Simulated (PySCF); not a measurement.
PySCF input:

```python
from pyscf import gto, scf, dft

mol = gto.M(
    atom='''
    Ba    0.00000000    0.00000000    0.00000000
    F     0.00000000    0.00000000    2.29218159
    F    -0.00000000   -0.00000000   -2.29218159
    ''',
    basis='def2-tzvpd',
    ecp='def2-tzvp',
    charge=0,
    spin=2,
    symmetry='D2h',
    verbose=4,
)

mf = dft.UKS(mol, xc='m06l').density_fit(auxbasis='def2-universal-jkfit')
mf.grids.level = 4
mf.conv_tol = 1e-9
mf.max_cycle = 100
mf.max_memory = 1500
mf.kernel()
if not mf.converged:
    mf = mf.newton()
    mf.kernel(mf.make_rdm1())
mf.analyze()
```

Task: What final total energy does it print?

Result: -225.19421 Eh (M06-L/def2-TZVPD).
